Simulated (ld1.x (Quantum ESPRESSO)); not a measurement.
**Pseudopotential generation for Ag: RRKJ, PBE, scalar-relativistic.**

ld1.x (Quantum ESPRESSO) 7.5 input, shortened:

```
&input
   title='Ag', zed=47., rel=1, dft='PBE', iswitch=3,
   config='[Kr] 4d10 5s1 5p0'
 /
 &inputp
   pseudotype=2, tm=.false., rho0=0.005, lloc=2,
   nlcc=.true.
 /
3
4S  1  0   2.00   0.00  0.96  0.96  0.0
4P  2  1   6.00   0.00  1.42  1.42  0.0
4D  3  2  10.00   0.00  1.04  1.04  0.0
 &test
   configts(1)='4s2 4p6 4d10 5s1 5p0'
 /
```

Occupied shells without a wave of their own: 5s. They enter only through the test configuration that unscreens the potential, and ld1.x also counts them in the model core charge.

All-electron outer shells of the reference configuration (PBE, scalar-relativistic, ld1.x):

| shell | level (eV) | outermost node (bohr) | outermost maximum (bohr) |
| --- | --- | --- | --- |
| 3p | -557.49 | 0.15 | 0.32 |
| 3d | -358.48 | – | 0.27 |
| 4s | -95.05 | 0.44 | 0.82 |
| 4p | -58.57 | 0.44 | 0.87 |
| 4d | -7.44 | 0.43 | 1.04 |
| 5s | -4.40 | 1.11 | 2.49 |
| 5p | -0.74 | 1.25 | 3.86 |

Calculated quality:

| Quantity | Value |
| --- | --- |
| Cutoffs needed | 180 Ry and 230 Ry (the cutoffs (Ry, on a coarse ladder) from which the occupation-weighted sum of valence levels, in a spherical-Bessel basis at the reference potential, stays within 10 and 1 mRy of its value at 400 Ry) |
| Ghost test | no extra level below or beside the all-electron valence levels (s, p, d, f tested) (spherical-Bessel basis up to 400 Ry, 20 bohr box) |
| Largest excitation error | -349 meV (all-electron minus pseudo) for 4s2 4p6 4d7 5s0 5p0, out of 7 test configurations |

ld1.x takes every shell without a wave as core, so the model core holds the 5s electrons as well and exchange and correlation see them twice. This cancels in the reference configuration, but the file is broken for other ones, and its errors say nothing about a proper core correction.

Generation and tests took about 1.3 s on one core of a shared server CPU.
